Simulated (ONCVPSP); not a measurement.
## Pseudopotential generation for tin: ONCV, PBE, scalar-relativistic.

ONCVPSP 4.0.1 was run on this input:

```
# ATOM AND REFERENCE CONFIGURATION
# atsym  z   nc   nv     iexc    psfile
  Sn 50.00    8    3        4      upf
#
#   n    l    f
    1    0    2.00
    2    0    2.00
    2    1    6.00
    3    0    2.00
    3    1    6.00
    3    2   10.00
    4    0    2.00
    4    1    6.00
    4    2   10.00
    5    0    2.00
    5    1    2.00
#
# PSEUDOPOTENTIAL AND OPTIMIZATION
# lmax
    2
#
#   l,   rc,      ep,       ncon, nbas, qcut
    0    2.15    0.00    5    8    3.40
    1    2.35    0.00    3    6    4.10
    2    1.65    0.00    5   10    7.50
#
# LOCAL POTENTIAL
# lloc, lpopt,  rc(5),   dvloc0
    4    5    1.05    0.00
#
# VANDERBILT-KLEINMAN-BYLANDER PROJECTORs
# l, nproj, debl
    0    3    3.50
    1    2    1.90
    2    2    1.10
#
# MODEL CORE CHARGE
# icmod, fcfact, rcfact
    0    0.00    0.00
#
# LOG DERIVATIVE ANALYSIS
# epsh1, epsh2, depsh
   -2.00    5.00    0.02
#
# OUTPUT GRID
# rlmax, drl
    6.00    0.01
#
# TEST CONFIGURATIONS
# ncnf
    4
# nvcnf
#   n    l    f
    3
    4    2   10.00
    5    0    2.00
    5    1    1.00
#
    3
    4    2   10.00
    5    0    2.00
    5    1    0.00
#
    3
    4    2   10.00
    5    0    1.00
    5    1    0.00
#
    3
    4    2    9.00
    5    0    2.00
    5    1    2.00
#
```

Command:

```bash
oncvpsp.x < Sn.dat > Sn.out
```

The program printed (shortened: citation, most of the input echo, consistency checks and plot data are left out):

```
ONCVPSP  (Optimized Norm-Conservinng Vanderbilt PSeudopotential)
scalar-relativistic version 4.0.1

#   n    l    f        energy (Ha)
    1    0    2.00    -1.0662547E+03
    2    0    2.00    -1.6096598E+02
    2    1    6.00    -1.4449653E+02
    3    0    2.00    -3.1062333E+01
    3    1    6.00    -2.5680795E+01
    3    2   10.00    -1.7397997E+01
    4    0    2.00    -4.9218508E+00
    4    1    6.00    -3.2964217E+00
    4    2   10.00    -9.4956597E-01
    5    0    2.00    -3.8767815E-01
    5    1    2.00    -1.3576403E-01

Reference configufation results
  iterations    25
  all-electron total energy (Ha)   -6.17720227D+03

Begin loop to  construct optimized pseudo wave functions
and semi-local pseudopoentials for all angular momenta

   Wellstate for l =  0  n =  7
     eigenvalue =   3.1123
     asymptotic potential =   3.6123
     half-point radius =  3.3944

   Wellstate for l =  0  n =  9
     eigenvalue =   6.6123
     asymptotic potential =   7.1123
     half-point radius =  3.8467

Calculating optimized projector #   1

 for l=   0

    Fraction of norm inside rc  0.435812
    Optimizing pswf for qcut=   3.40 a_B^-1,  ecut=   5.78 Ha
    Residual kinetic energy error=  1.76D-03 Ha
 ERROR pspot:  first pseudo wave function has node,          program will stop
 ERROR pspot: try changing psp parameters for this l
```

The run stopped because the optimised pseudo-wave of the first projector has a node, so the radial equation cannot be inverted for a potential.

The run took about 0.46 s on one core of a shared server CPU.
